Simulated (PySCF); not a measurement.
# Computed vibrations of [Tl(CN)4]−

[Tl(CN)4]− (singlet). PySCF 2.14.0, RKS PBE0, Tl def2-SVP with ECP60, C def2-SVP, N def2-SVP; non-relativistic Hamiltonian with scalar-relativistic core potentials where named; density fitting; no spin-orbit coupling. Central differences of gradients.

```xyz
9

Tl    0.0000    0.0000    0.0000
C     1.2677    1.2677    1.2677
N     1.9385    1.9385    1.9385
C    -1.2677   -1.2677    1.2677
N    -1.9385   -1.9385    1.9385
C     1.2677   -1.2677   -1.2677
N     1.9385   -1.9385   -1.9385
C    -1.2677    1.2677   -1.2677
N    -1.9385    1.9385   -1.9385
```

Run from Python with OMP_NUM_THREADS=4. Where DIIS fails, smearing, a level shift and second-order steps follow.
It took 73 s on 4 threads of AMD EPYC (Zen 3), on a shared host.

Q: What are the harmonic wavenumbers and infrared intensities?

A: Modes are labelled in Td; negative numbers are unstable modes, those under 60 cm⁻¹ near the noise; a finer grid moves soft modes by up to 10 cm⁻¹.
| cm⁻¹ | km/mol | symmetry |
| --- | --- | --- |
| 63 | 0.0 | e |
| 63 | 0.0 | e |
| 71 | 22.9 | t2 |
| 71 | 22.9 | t2 |
| 71 | 22.9 | t2 |
| 233 | 0.0 | t1 |
| 233 | 0.0 | t1 |
| 233 | 0.0 | t1 |
| 291 | 29.8 | t2 |
| 291 | 29.8 | t2 |
| 291 | 29.8 | t2 |
| 305 | 0.0 | e |
| 305 | 0.0 | e |
| 348 | 0.0 | a1 |
| 358 | 41.9 | t2 |
| 358 | 41.9 | t2 |
| 358 | 41.9 | t2 |
| 2325 | 2.4 | t2 |
| 2325 | 2.4 | t2 |
| 2325 | 2.4 | t2 |
| 2326 | 0.0 | a1 |

Q: Is this a minimum?

A: Yes. Ideal gas at 298.15 K and 1 bar: S = 448.2 J/(mol K), Cp = 158.3 J/(mol K), H − H(0 K) = 33.7 kJ/mol (rigid rotor, harmonic modes, spin degeneracy alone).
